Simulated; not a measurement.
CH3BNSi, SMILES `N#C[B-][SiH3]` (lower triplet) (charge -1, multiplicity 3). This triplet lies 0.49 eV below the relaxed singlet at the level B3LYP/aug-cc-pVTZ // PBE0-D3(BJ)/def2-TZVPD.

Computed with CAM-B3LYP/aug-cc-pVTZ // PBE0-D3(BJ)/def2-TZVPD.

Input:
```yaml
crystal:
  periodic: [false, false, false]
  atoms:
    - { symbol: N, position_ang: [3.297851, -0.591456, 0.330975] }
    - { symbol: C, position_ang: [2.153584, -0.334301, 0.453432] }
    - { symbol: B, position_ang: [0.743544, -0.002591, 0.656322] }
    - { symbol: Si, position_ang: [-1.077696, 0.181205, 0.088921] }
    - { symbol: H, position_ang: [-1.769966, -1.076077, -0.386995] }
    - { symbol: H, position_ang: [-2.006791, 0.678574, 1.164667] }
    - { symbol: H, position_ang: [-1.340522, 1.144649, -1.046222] }
basis:
  gaussian: { orbitals: aug-cc-pVTZ }
hamiltonian:
  xc: cam_b3lyp
total_charge: -1
magnetization:
  spin_polarized: true
  initial_magnetization: 2
```

Output:

```
Functional definition: CAM-B3LYP
1175 factors; their error is unknown
465 factors; integrals over basis functions are off by at most 3.3e-5 eV
mean field evaluation 1: about -11126.4691 eV, gradient 1.9e1 eV
mean field evaluation 2: about -11125.9671 eV, gradient 2.3e1 eV
mean field evaluation 4: about -11128.4307 eV, gradient 2.3e0 eV
mean field evaluation 8: about -11128.4695 eV, gradient 7.1e-2 eV
mean field evaluation 16: about -11128.4887 eV, gradient 2.5e-4 eV
mean field -11128.48865753 eV, -408.9644150036 hartree, gradient 2.5e-5 eV, S^2 2.029385; 0 other end points of the search recorded, 0 dependent functions left out
reference -11128.48881752 eV, -408.9644208831 hartree; 19, 17 occupied and 238, 240 virtual orbitals, 1175 factors
Total energy: -11128.48881752 eV, -408.9644208831 hartree
```
